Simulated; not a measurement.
Reactions of C₃H₈BF, SMILES `CBC(C)F`.

Gas-phase electronic energies from the program, PBE0-D4/def2-TZVP geometries. CCSD(T)/CBS is the MP2 limit (def2-TZVPP, def2-QZVPP) plus CCSD(T) − MP2 in def2-TZVPP, frozen cores. This one scheme is used for every species. DFT in def2-TZVPP. For As, Se outer-core shells are correlated without core-valence functions, which leaves a few kJ/mol of doubt a bond. Scalar relativity is left out up to krypton. One conformer a species, not always the lowest. Close contacts that the SMILES don't draw, and that count in the energies: Cl···B 2.30 Å in `CBC(C)Cl`.

```json
{"reaction": "`CBC(C)F` + `O[SiH2][SiH3]` → `CBO[SiH2][SiH3]` + `CCF`", "PBE0-D4 (eV)": "-1.43", "r2SCAN-D4 (eV)": "-1.44", "PBE-D4 (eV)": "-1.40", "B2PLYP (eV)": "-1.49", "CCSD(T)/CBS(def2) (eV)": "-1.47"}
{"reaction": "`CBC(C)F` + `NCF` → `CBNCF` + `CCF`", "PBE0-D4 (eV)": "-1.38", "r2SCAN-D4 (eV)": "-1.37", "PBE-D4 (eV)": "-1.36", "B2PLYP (eV)": "-1.43", "CCSD(T)/CBS(def2) (eV)": "-1.40"}
{"reaction": "`CBC(C)F` + HCl → `CBC(C)Cl` + H–F", "PBE0-D4 (eV)": "-0.31", "r2SCAN-D4 (eV)": "-0.25", "PBE-D4 (eV)": "-0.32", "B2PLYP (eV)": "-0.23", "CCSD(T)/CBS(def2) (eV)": "-0.36"}
{"reaction": "`CBC(C)F` + `NC=[Se]` → `CBNC=[Se]` + `CCF`", "PBE0-D4 (eV)": "-1.19", "r2SCAN-D4 (eV)": "-1.17", "PBE-D4 (eV)": "-1.17", "B2PLYP (eV)": "-1.26", "CCSD(T)/CBS(def2) (eV)": "-1.26"}
{"reaction": "`CBC(C)F` + `C[SiH2]O` → `CBC[SiH2]O` + `CCF`", "PBE0-D4 (eV)": "-0.23", "r2SCAN-D4 (eV)": "-0.21", "PBE-D4 (eV)": "-0.21", "B2PLYP (eV)": "-0.21", "CCSD(T)/CBS(def2) (eV)": "-0.22"}
{"reaction": "`CBC(C)F` + `B1[NH][AlH][SiH2]1` → `BC(C)F` + `C[N]1B[SiH2][AlH]1`", "PBE0-D4 (eV)": "0.92", "r2SCAN-D4 (eV)": "0.96", "PBE-D4 (eV)": "0.91", "B2PLYP (eV)": "0.90", "CCSD(T)/CBS(def2) (eV)": "0.91"}
{"reaction": "`CBC(C)F` + H₂ → `CBCF` + CH₄", "PBE0-D4 (eV)": "-0.59", "r2SCAN-D4 (eV)": "-0.57", "PBE-D4 (eV)": "-0.56", "B2PLYP (eV)": "-0.64", "CCSD(T)/CBS(def2) (eV)": "-0.56"}
{"reaction": "`CBC(C)F` + `BS` → `BSBC` + `CCF`", "PBE0-D4 (eV)": "-0.72", "r2SCAN-D4 (eV)": "-0.70", "PBE-D4 (eV)": "-0.70", "B2PLYP (eV)": "-0.74", "CCSD(T)/CBS(def2) (eV)": "-0.74"}
{"reaction": "`CBC(C)F` + H–F → `CC(F)F` + `BC`", "PBE0-D4 (eV)": "0.40", "r2SCAN-D4 (eV)": "0.33", "PBE-D4 (eV)": "0.40", "B2PLYP (eV)": "0.32", "CCSD(T)/CBS(def2) (eV)": "0.46"}
{"reaction": "`CBC(C)F` + `[SiH3]C[AsH2]` → `C[AsH]C[SiH3]` + `CBCF`", "PBE0-D4 (eV)": "-0.01", "r2SCAN-D4 (eV)": "0.00", "PBE-D4 (eV)": "-0.01", "B2PLYP (eV)": "-0.03", "CCSD(T)/CBS(def2) (eV)": "-0.02"}
```

Largest T1 diagnostic: 0.017, for `CBNC=[Se]`.

Wall times of runs on species here (2 to 14 atoms): PBE-D4/def2-TZVPP single point (25 runs), 0.1 to 4.8 s each on 2 to 4 threads; PBE0-D4/def2-TZVPP single point (25 runs), 0.05 to 6 s each on 2 to 4 threads; CCSD(T)/def2-QZVPP single point (7 runs), 0.15 to 12 s each on 2 threads, plus one NVIDIA H100 GPU for 2 of the runs; PBE0-D4/def2-TZVP relaxation (25 runs), 0.15 s to 3.9 min each on 2 to 4 threads; CCSD(T)/def2-TZVPP single point (25 runs), 0.1 s to 18 min each on 2 to 4 threads, plus one NVIDIA H100 GPU for one of the runs; PBE0-D4/def2-TZVP vibrational analysis (22 runs), 0.15 s to 7.5 min each on 2 to 4 threads. They ran on various AMD EPYC, Arm Neoverse and Intel Xeon processors (where recorded). Some hosts and some GPUs were shared with other jobs. The program was a development build.
